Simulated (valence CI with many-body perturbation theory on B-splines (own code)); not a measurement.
# Ts XXXVII: E2, M1 decay

Computed by configuration interaction combined with many-body perturbation theory (CI+MBPT): three valence electrons over a frozen Dirac-Fock core [Xe] 4f14 5d10, a basis of 7 s, 7 p, 7 d, 7 f, 4 g, 2 h functions for each j, with the one-electron correlation potential Σ1, the two-electron term Σ2, the three-electron term Σ3, Breit, model QED; selected CI, second order for the rest, scaled by the run's own slope (own B-spline code, finite nucleus).

The last digits are not significant, and no measured levels were compared; by estimate large intervals hold to a few tenths of a per cent, small ones and those within an open d or f shell to about a per cent. Excitations out of the core, of the other parity, are not computed and may begin above about 180 eV (a cautious bound); beyond it only levels of the ground parity were kept, without lifetimes. The start configuration was taken from a lighter ion of the sequence.

Lines 1 to 50 of 120 in falling wavelength, among levels below 1453200 cm⁻¹, chosen from the decays that carry over 1 % of a level's rate. Wavelengths and rates use the calculated energies. Electric multipoles are in the length gauge, E1 and E2 with the static RPA response of the core. Weak lines are less certain than strong ones. Lines between different terms over intervals too small for the method are left out, as are lines whose strength nearly cancels. Branching is blank where the lifetime is uncertain.

Levels are named by their leading jj configuration (3d3/2^4 stands for four electrons in 3d with j = 3/2), which in mixed levels can hold well under half, so a name can repeat and another be missing. Letters in brackets count levels of one name in rising energy.

```tsv
λ vac (Å)	Upper	Lower	Type	A (s⁻¹)	Branch %
8901	(5f5/2^2 5f7/2) J=9/2 [b]	(5f5/2^2 5f7/2) J=11/2 [b]	M1	9.28e+00	1.7
6661	(5f5/2^2 5f7/2) J=15/2	(5f5/2^2 5f7/2) J=13/2	M1	2.57e+01	100.0
4924	(5f5/2^3) J=5/2	(5f5/2^3) J=3/2	M1	4.00e+00	84.0
4371	(5f5/2^2 5f7/2) J=9/2 [b]	(5f5/2^2 5f7/2) J=7/2 [b]	M1	1.39e+02	25.7
4152	(5f5/2^2 5f7/2) J=3/2 [b]	(5f5/2^2 5f7/2) J=3/2 [a]	M1	1.11e+02	2.4
3861	(5f5/2^2 5f7/2) J=11/2 [b]	(5f5/2^2 5f7/2) J=13/2	M1	2.66e+01	3.6
3537	(5f5/2^2 5f7/2) J=13/2	(5f5/2^2 5f7/2) J=11/2 [a]	M1	3.08e+02	99.0
3278	(5f5/2 5f7/2^2) J=17/2	(5f5/2 5f7/2^2) J=15/2	M1	1.45e+02	1.7
2781	(5f5/2^2 5f7/2) J=9/2 [b]	(5f5/2^2 5f7/2) J=7/2 [a]	M1	6.24e+00	1.1
2633	(5f5/2^2 5f7/2) J=11/2 [b]	(5f5/2^2 5f7/2) J=9/2 [a]	M1	8.25e+01	11.1
2428	(5f5/2 5f7/2^2) J=9/2 [c]	(5f5/2 5f7/2^2) J=9/2 [b]	M1	1.18e+02	1.0
2238	(5f5/2^2 5f7/2) J=7/2 [c]	(5f5/2^2 5f7/2) J=9/2 [b]	M1	1.24e+02	2.6
2127	(5f5/2 5f7/2^2) J=13/2 [b]	(5f5/2 5f7/2^2) J=13/2 [a]	M1	1.31e+02	1.4
2032	(5f5/2^2 5f7/2) J=9/2 [b]	(5f5/2^2 5f7/2) J=9/2 [a]	M1	1.40e+02	25.8
1996	(5f5/2^3) J=5/2	(5f5/2^3) J=9/2	E2	7.52e-01	15.8
1846	(5f5/2^2 5f7/2) J=11/2 [b]	(5f5/2^2 5f7/2) J=11/2 [a]	M1	7.84e+01	10.5
1817	(5f5/2 5f7/2^2) J=9/2 [c]	(5f5/2 5f7/2^2) J=7/2 [a]	M1	2.07e+02	1.8
1728	(5f5/2 5f7/2^2) J=7/2 [b]	(5f5/2^2 5f7/2) J=7/2 [c]	M1	2.32e+03	12.9
1684	(5f5/2^2 5f7/2) J=7/2 [c]	(5f5/2^2 5f7/2) J=5/2 [b]	M1	1.16e+03	24.4
1651	(5f5/2 5f7/2^2) J=9/2 [c]	(5f5/2 5f7/2^2) J=9/2 [a]	M1	1.55e+02	1.3
1582	(5f5/2 5f7/2^2) J=5/2 [c]	(5f5/2 5f7/2^2) J=5/2 [b]	M1	7.61e+02	3.4
1535	(5f5/2 5f7/2^2) J=7/2 [c]	(5f5/2 5f7/2^2) J=7/2 [a]	M1	5.79e+02	3.2
1529	(5f5/2^2 5f7/2) J=9/2 [b]	(5f5/2^2 5f7/2) J=11/2 [a]	M1	2.27e+01	4.2
1507	(5f5/2^2 5f7/2) J=5/2 [a]	(5f5/2^3) J=5/2	M1	9.80e+02	8.5
1491	(5f5/2^2 5f7/2) J=3/2 [a]	(5f5/2^3) J=5/2	M1	5.91e+02	5.5
1455	(5f5/2 5f7/2^2) J=5/2 [c]	(5f5/2 5f7/2^2) J=3/2 [b]	M1	2.08e+03	9.4
1448	(5f5/2^2 5f7/2) J=7/2 [a]	(5f5/2^3) J=5/2	M1	4.47e+02	12.5
1446	(5f5/2 5f7/2^2) J=9/2 [c]	(5f5/2^2 5f7/2) J=7/2 [c]	M1	6.89e+02	5.9
1424	(5f5/2 5f7/2^2) J=11/2 [a]	(5f5/2^2 5f7/2) J=11/2 [b]	M1	8.86e+02	5.4
1377	(5f5/2 5f7/2^2) J=9/2 [b]	(5f5/2^2 5f7/2) J=9/2 [b]	M1	3.78e+03	15.8
1341	(5f5/2 5f7/2^2) J=13/2 [a]	(5f5/2^2 5f7/2) J=13/2	M1	2.81e+03	8.3
1317	(5f5/2 5f7/2^2) J=3/2 [a]	(5f5/2^2 5f7/2) J=3/2 [b]	M1	4.54e+02	1.7
1302	(5f5/2 5f7/2^2) J=3/2 [a]	(5f5/2^2 5f7/2) J=5/2 [b]	M1	1.53e+03	5.8
1262	(5f5/2 5f7/2^2) J=7/2 [c]	(5f5/2^2 5f7/2) J=7/2 [c]	M1	2.18e+03	11.9
1242	(5f5/2 5f7/2^2) J=15/2	(5f5/2^2 5f7/2) J=15/2	M1	6.77e+03	44.5
1240	(5f5/2^2 5f7/2) J=7/2 [c]	(5f5/2^2 5f7/2) J=7/2 [a]	M1	2.67e+02	5.6
1229	(5f5/2 5f7/2^2) J=11/2 [b]	(5f5/2^2 5f7/2) J=9/2 [b]	M1	2.88e+03	21.4
1225	(5f5/2 5f7/2^2) J=7/2 [a]	(5f5/2^2 5f7/2) J=7/2 [b]	M1	2.26e+03	9.3
1218	(5f5/2^2 5f7/2) J=7/2 [b]	(5f5/2^3) J=5/2	M1	1.33e+04	98.2
1200	(5f5/2^2 5f7/2) J=7/2 [c]	(5f5/2^2 5f7/2) J=5/2 [a]	M1	1.61e+03	33.7
1160	(5f5/2 5f7/2^2) J=5/2 [a]	(5f5/2^2 5f7/2) J=3/2 [b]	M1	1.77e+03	10.5
1154	(5f5/2^2 5f7/2) J=5/2 [a]	(5f5/2^3) J=3/2	M1	1.05e+04	91.4
1149	(5f5/2 5f7/2^2) J=5/2 [a]	(5f5/2^2 5f7/2) J=5/2 [b]	M1	1.81e+02	1.1
1144	(5f5/2^2 5f7/2) J=3/2 [a]	(5f5/2^3) J=3/2	M1	1.01e+04	94.5
1121	(5f5/2 5f7/2^2) J=9/2 [a]	(5f5/2^2 5f7/2) J=7/2 [a]	M1	6.38e+03	22.6
1115	(5f7/2^3) J=15/2	(5f5/2 5f7/2^2) J=15/2	M1	9.04e+03	
1115	(5f5/2^2 5f7/2) J=11/2 [a]	(5f5/2^3) J=9/2	M1	2.11e+04	100.0
1107	(5f5/2^2 5f7/2) J=5/2 [b]	(5f5/2^3) J=5/2	M1	7.61e+03	57.7
1097	(5f5/2^2 5f7/2) J=3/2 [b]	(5f5/2^3) J=5/2	M1	4.36e+03	93.3
1080	(5f5/2 5f7/2^2) J=11/2 [b]	(5f5/2^2 5f7/2) J=11/2 [b]	M1	8.56e+03	63.4
```

Timing: the calculation behind this needed 1.7 min of wall time on one thread of Intel Xeon at 2.3 GHz. The host was shared with other jobs.
